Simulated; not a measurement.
The table gives one normalised radial function P(r) = r R(r) of Rn in [Rn] (r in bohr). Method: non-relativistic Kohn-Sham, r2SCAN, spin-polarised, spherical densities, point nucleus; meta-GGA in the generalised Kohn-Sham scheme; relativity is left out, which matters for an element this heavy; computed with a radial shooting solver on a logarithmic mesh with Libxc functionals.

r	P
0.0005825	0.0130
0.0006781	0.0150
0.0007894	0.0173
0.000919	0.0199
0.00107	0.0229
0.001246	0.0262
0.00145	0.0300
0.001688	0.0341
0.001965	0.0388
0.002288	0.0438
0.002663	0.0493
0.0031	0.0551
0.003609	0.0611
0.004202	0.0672
0.004892	0.0731
0.005695	0.0785
0.006577	0.0828
0.007656	0.0858
0.008913	0.0866
0.01038	0.0844
0.01208	0.0783
0.01406	0.0676
0.01637	0.0513
0.01906	0.0291
0.02219	0.0013
0.02583	-0.0312
0.03007	-0.0660
0.03501	-0.0994
0.04075	-0.1259
0.04744	-0.1395
0.05523	-0.1336
0.0643	-0.1035
0.07485	-0.0487
0.08714	0.0255
0.1014	0.1054
0.1181	0.1708
0.1375	0.1983
0.1601	0.1697
0.1863	0.0811
0.2169	-0.0500
0.2525	-0.1841
0.294	-0.2701
0.3422	-0.2646
0.3984	-0.1532
0.4638	0.0374
0.54	0.2447
0.6286	0.3917
0.7318	0.4141
0.8452	0.2990
0.9839	0.0575
1.145	-0.2428
1.333	-0.5239
1.552	-0.7243
1.807	-0.8094
2.104	-0.7799
2.449	-0.6646
2.851	-0.5059
3.319	-0.3452
3.864	-0.2108
4.499	-0.1140
5.237	-0.0533
6.097	-0.0211
7.098	-0.0070
8.263	-0.0019

Which n and l does it have? It may be an empty orbital.

Answer. n = 6, l = 0: the number of nodes gives n - l - 1 = 5, the rise at small r (about r^(l+1)) gives l, and the extent must fit the shell. The curve is that of 6s. 6s: eigenvalue -17.439 eV, 5 radial nodes at r = 0.0223, 0.0830, 0.205, 0.451, 1.01 bohr, <r> = 2.13 bohr, 90 % of the charge inside 3.08 bohr.

The run behind this needed 0.34 s of wall time on one thread (processor not recorded).
